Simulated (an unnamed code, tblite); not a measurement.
Two members of one family (Octamethylporphyrin complexes), computed with the unnamed code in the gas phase; def2 core potentials for Mo, no spin–orbit coupling. The two geometries come from different levels. HOMO and LUMO are taken over both spins. Binding counts from free atoms in the multiplicity of their measured ground term, without zero-point energy. Singlets are spin-restricted. The spins of the ions were chosen, not always searched. Names give formal oxidation states. A dash marks a value that wasn't run or was left out as unsound. The structures are stationary points that may keep the symmetry of their start. Remarks come from the PBE and PBE0 runs and from stability tests at other levels; not every state was tested.

First: Cr octamethylporphyrin (quintet, charge 0, r2SCAN-D4/def2-SVP geometry; oxidised ion sextet).

Cartesian coordinates in Å:
```
C 5.259 1.549 1.371
C 4.064 1.334 0.503
C 3.905 1.613 -0.837
C 4.883 2.208 -1.794
C 2.553 1.211 -1.181
C 1.994 1.326 -2.454
C 0.702 0.952 -2.826
N -0.233 0.409 -1.979
C -1.359 0.194 -2.739
C -2.554 -0.347 -2.262
C -2.809 -0.760 -0.955
N -1.909 -0.699 0.081
C -2.556 -1.202 1.184
C -1.995 -1.324 2.455
C -0.699 -0.959 2.824
N 0.235 -0.413 1.979
C 1.363 -0.203 2.736
C 2.554 0.345 2.262
C 2.807 0.767 0.956
N 1.908 0.703 -0.081
C 1.141 -0.631 4.105
C 2.156 -0.547 5.194
C -0.153 -1.105 4.160
C -0.897 -1.666 5.325
C -3.912 -1.594 0.841
C -4.894 -2.177 1.802
C -4.070 -1.317 -0.499
C -5.268 -1.523 -1.364
C -1.133 0.611 -4.110
C -2.146 0.517 -5.202
C 0.159 1.087 -4.165
C 0.906 1.640 -5.331
H 6.093 1.989 0.807
H 5.033 2.226 2.213
H 5.617 0.602 1.810
H 5.095 1.524 -2.634
H 4.502 3.145 -2.233
H 5.839 2.437 -1.304
H 2.629 1.749 -3.237
H -3.368 -0.458 -2.982
H -2.630 -1.745 3.237
H 3.369 0.455 2.982
H 1.760 -0.927 6.146
H 3.059 -1.133 4.953
H 2.485 0.492 5.365
H -0.276 -1.683 6.232
H -1.800 -1.075 5.552
H -1.232 -2.700 5.132
H -5.857 -2.390 1.316
H -5.090 -1.495 2.646
H -4.525 -3.123 2.235
H -5.623 -0.573 -1.799
H -5.047 -2.198 -2.208
H -6.103 -1.961 -0.800
H -3.054 1.099 -4.965
H -2.468 -0.525 -5.369
H -1.750 0.898 -6.154
H 1.817 1.055 -5.543
H 0.292 1.638 -6.243
H 1.229 2.679 -5.151
Cr 0.000 0.000 0.000
```

```json
{"level": "PBE-D4/def2-SVP", "HOMO (eV)": "-4.08", "LUMO (eV)": "-2.66", "gap (eV)": "1.43", "vertical IE (eV)": "6.23", "binding per atom (eV)": "5.26"}
{"level": "r2SCAN-D4/def2-SVP", "HOMO (eV)": "-4.37", "LUMO (eV)": "-2.63", "gap (eV)": "1.74", "vertical IE (eV)": "6.19", "binding per atom (eV)": "5.08"}
{"level": "r2SCAN-D4/def2-mTZVP", "HOMO (eV)": "-4.33", "LUMO (eV)": "-2.65", "gap (eV)": "1.68", "vertical IE (eV)": "–", "binding per atom (eV)": "4.97"}
{"level": "PBE0-D4/def2-SVP", "HOMO (eV)": "-5.11", "LUMO (eV)": "-2.13", "gap (eV)": "2.98", "vertical IE (eV)": "6.23", "binding per atom (eV)": "5.15"}
{"level": "BHLYP-D4/def2-SVP", "HOMO (eV)": "-5.39", "LUMO (eV)": "-1.39", "gap (eV)": "4.00", "vertical IE (eV)": "5.89", "binding per atom (eV)": "4.89"}
```

Metal–donor distances: 4 × N 2.03 Å. Remarks: spin-contaminated (⟨S²⟩ up to 3.01) (triplet), lower spin may lie lower (+1 sextet).

Second: MoO octamethylporphyrin (singlet, charge 0, PBE-D4/def2-SVP geometry).

Cartesian coordinates in Å:
```
C 2.632 -4.906 1.024
C 2.274 -3.464 1.198
C 2.665 -2.592 2.199
C 3.542 -2.855 3.382
C 2.048 -1.312 1.899
C 2.223 -0.145 2.640
C 1.614 1.091 2.380
N 0.742 1.349 1.336
C 0.337 2.664 1.497
C -0.606 3.327 0.698
C -1.291 2.776 -0.384
N -1.077 1.500 -0.878
C -1.931 1.359 -1.961
C -2.133 0.179 -2.684
C -1.539 -1.067 -2.447
N -0.569 -1.298 -1.491
C -0.259 -2.643 -1.564
C 0.686 -3.280 -0.750
C 1.396 -2.714 0.313
N 1.290 -1.400 0.744
C -1.048 -3.283 -2.595
C -0.968 -4.731 -2.958
C -1.852 -2.293 -3.150
C -2.841 -2.410 -4.266
C -2.676 2.589 -2.177
C -3.676 2.798 -3.270
C -2.289 3.467 -1.180
C -2.763 4.862 -0.925
C 0.984 3.259 2.650
C 0.766 4.659 3.126
C 1.784 2.270 3.205
C 2.645 2.343 4.426
H 3.305 -5.259 1.828
H 1.731 -5.556 1.034
H 3.145 -5.085 0.056
H 4.421 -2.176 3.399
H 2.998 -2.697 4.337
H 3.925 -3.894 3.384
H 2.889 -0.199 3.513
H -0.833 4.371 0.957
H -2.880 0.223 -3.489
H 0.854 -4.350 -0.936
H -1.612 -4.972 -3.826
H 0.068 -5.032 -3.223
H -1.287 -5.386 -2.118
H -2.916 -3.450 -4.639
H -3.859 -2.100 -3.947
H -2.566 -1.767 -5.128
H -4.096 3.821 -3.250
H -4.528 2.088 -3.187
H -3.226 2.642 -4.273
H -3.180 4.972 0.098
H -1.935 5.598 -1.014
H -3.552 5.164 -1.640
H -0.290 4.830 3.429
H 0.997 5.403 2.335
H 1.402 4.897 4.000
H 3.707 2.116 4.193
H 2.615 3.347 4.888
H 2.324 1.612 5.198
Mo 0.530 0.181 -0.457
O 1.736 0.558 -1.559
```

Q: Estimate how these quantities change from the first to the second (second minus first).

A: 
| level | Δ HOMO (eV) | Δ LUMO (eV) | Δ gap (eV) | Δ vertical IE (eV) | Δ binding per atom (eV) |
| --- | --- | --- | --- | --- | --- |
| PBE-D4/def2-SVP | 1.02 | -0.11 | -1.14 | -1.09 | 0.04 |
| r2SCAN-D4/def2-SVP | 1.20 | -0.17 | -1.37 | -1.11 | 0.02 |
| r2SCAN-D4/def2-mTZVP | 1.13 | -0.14 | -1.27 | – | 0.02 |
| PBE0-D4/def2-SVP | 0.89 | -0.21 | -1.09 | -0.89 | 0.02 |
| BHLYP-D4/def2-SVP | -0.30 | -0.26 | 0.04 | -0.36 | 0.01 |

Metal–donor distances: 4 × N 2.11 to 2.15 Å, 1 × O 1.68 Å. The relaxed triplet lies at 0.23 eV (r2SCAN-D4/def2-SVP) to 0.74 eV (BHLYP-D4/def2-SVP) from the singlet. Remarks: restricted, untested.

Time and hardware: 44 timed runs behind this (inputs of 61 to 62 atoms), on 1 to 2 threads of AMD EPYC 7R13, plus one NVIDIA H100 GPU for 36 of the runs. For example: PBE-D4/def2-SVP single point in the unnamed code (6 runs, 61 to 62 atoms), 7.5 to 12 s each on one NVIDIA H100 GPU, with 2 threads; r2SCAN-D4/def2-mTZVP single point in the unnamed code (2 runs, 61 to 62 atoms), 9 to 12 s each on one NVIDIA H100 GPU, with 2 threads; PBE0-D4/def2-SVP single point in the unnamed code (6 runs, 61 to 62 atoms), 4.3 to 17 s each on one NVIDIA H100 GPU, with 2 threads; r2SCAN-D4/def2-SVP single point in the unnamed code (6 runs, 61 to 62 atoms), 9 to 19 s each on one NVIDIA H100 GPU, with 2 threads; PBE-D4/def2-SVP relaxation in the unnamed code (62 atoms), 95 s on one NVIDIA H100 GPU, with 2 threads; r2SCAN-D4/def2-SVP relaxation in the unnamed code (61 atoms), 2.1 min on one NVIDIA H100 GPU, with 2 threads. This isn't a like-for-like benchmark. The hosts and some GPUs were shared, and the unnamed code was a development build.
